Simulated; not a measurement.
Reactions of CH₅AlOSe, SMILES `[CH3][Al]([OH])[SeH]`.

Calculated with an electronic-structure code (gas phase, PBE0-D4/def2-TZVP geometries, no zero-point term in ΔE). CCSD(T)/CBS is the MP2 limit (def2-TZVPP, def2-QZVPP) plus CCSD(T) − MP2 in def2-TZVPP, frozen cores. This one scheme is used for every species. DFT in def2-TZVPP. For Ge, Se outer-core shells are correlated without core-valence functions, which leaves a few kJ/mol of doubt a bond. Scalar relativity is left out up to krypton. One conformer a species, not always the lowest. Close contacts that the SMILES don't draw, and that count in the energies: Se···Al 2.72 Å in `[OH][AlH][CH2][SeH]`; Cl···Al 2.60 Å in `[CH3][Al]([OH])[CH2]Cl`.

```tsv
reaction	PBE-D4 (kcal/mol)	CCSD(T)/CBS(def2) (kcal/mol)
`[CH3][Al]([OH])[SeH]` + CH₃OH → `C[O][Al]([CH3])[OH]` + H₂Se	-1.4	-2.4
`[CH3][Al]([OH])[SeH]` + CH₄ → `[CH3][Al]([CH3])[SeH]` + H₂O	32.1	33.4
`[CH3][Al]([OH])[SeH]` + CH₄ → `[CH3][Al]([CH3])[OH]` + H₂Se	30.7	31.7
`[CH3][Al]([OH])[SeH]` + H–F → `[OH][Al]([F])[SeH]` + CH₄	-41.0	-43.1
`[CH3][Al]([OH])[SeH]` + `O=C/C=C\O` → `[CH3][Al-]1([OH])[O]C=CC=[O+]1` + H₂Se	-26.5	-30.8
`[CH3][Al]([OH])[SeH]` → `[OH][AlH][CH2][SeH]`	37.5	39.0
`[CH3][Al]([OH])[SeH]` + CH₃OH → `OC[SeH]` + `[CH3][AlH][OH]`	36.4	39.3
`[CH3][Al]([OH])[SeH]` + `C#CN` → `NC#C[SeH]` + `[CH3][AlH][OH]`	35.4	39.8
`[CH3][Al]([OH])[SeH]` + `C[O][GeH2][CH3]` → `C[O][GeH]([CH3])[SeH]` + `[CH3][AlH][OH]`	12.1	13.5
`[CH3][Al]([OH])[SeH]` + `CC(=N)CCl` → `[CH3][Al]([OH])[CH2]Cl` + `CC(=N)[SeH]`	26.5	30.3
```

Largest T1 diagnostic: 0.018, for `O=C/C=C\O`.

Wall times of runs on species here (2 to 15 atoms): PBE-D4/def2-TZVPP single point (22 runs), 0.2 to 14 s each on 2 to 4 threads, plus one NVIDIA H100 GPU for 2 of the runs; PBE0-D4/def2-TZVP vibrational analysis (19 runs), 0.8 s to 4.7 min each on 2 to 4 threads, plus one NVIDIA H100 GPU for one of the runs. They ran on various AMD EPYC, Arm Neoverse and Intel Xeon processors (where recorded). Some hosts and some GPUs were shared with other jobs. The program was a development build.
